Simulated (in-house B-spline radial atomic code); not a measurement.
Ionisation energies with and without relativity, with size and susceptibility from the Dirac run. Dirac energy differences include first-order Breit, QED and recoil terms. NIST's values go from ground level to ground level; the uncertainty of those that are theory runs from under 0.1 % in few-electron ions to several per cent in heavy many-electron ones. Computed with an all-electron radial atomic-structure program (B-spline basis): non-relativistic Hartree-Fock and Dirac-Hartree-Fock, averages of the configuration (point nuclei without relativity, finite nuclei with it).

```tsv
ion	configuration	configuration after	ionisation non-relativistic (eV)	ionisation Dirac Breit and QED (eV)	tabulated value (eV)	tabulated kind	radius at density 0.001 (bohr)	diamagnetic susceptibility (10⁻⁶ cm³/mol)
Be	[He] 2s2	[He] 2s1	8.044	8.045	9.322699	measured	4.17	-13.712
Mg	[Ne] 3s2	[Ne] 3s1	?	?	?	measured	?	?
Ca	[Ar] 4s2	[Ar] 4s1	?	?	?	measured	?	?
Sr	[Kr] 5s2	[Kr] 5s1	4.678	4.748	5.694867	measured	5.328	-58.862
Ba	[Xe] 6s2	[Xe] 6s1	4.134	4.277	5.211665	measured	5.56	-82.027
Ra	[Rn] 7s2	[Rn] 7s1	3.907	4.351	5.278424	measured	5.572	-92.321
```

(1) Fill in the row of Mg.

(2) Fill in the row of Ca.

## Answers

(1) ionisation non-relativistic (eV): 6.608; ionisation Dirac Breit and QED (eV): 6.617; tabulated value (eV): 7.646236; radius at density 0.001 (bohr): 4.586; diamagnetic susceptibility (10⁻⁶ cm³/mol): -23.389.

(2) ionisation non-relativistic (eV): 5.120; ionisation Dirac Breit and QED (eV): 5.140; tabulated value (eV): 6.113156; radius at density 0.001 (bohr): 5.146; diamagnetic susceptibility (10⁻⁶ cm³/mol): -44.512.

Timing: 24 timed runs behind this needed 0.02 to 3.2 s of wall time each (median 0.24 s), on one thread (processor not recorded).
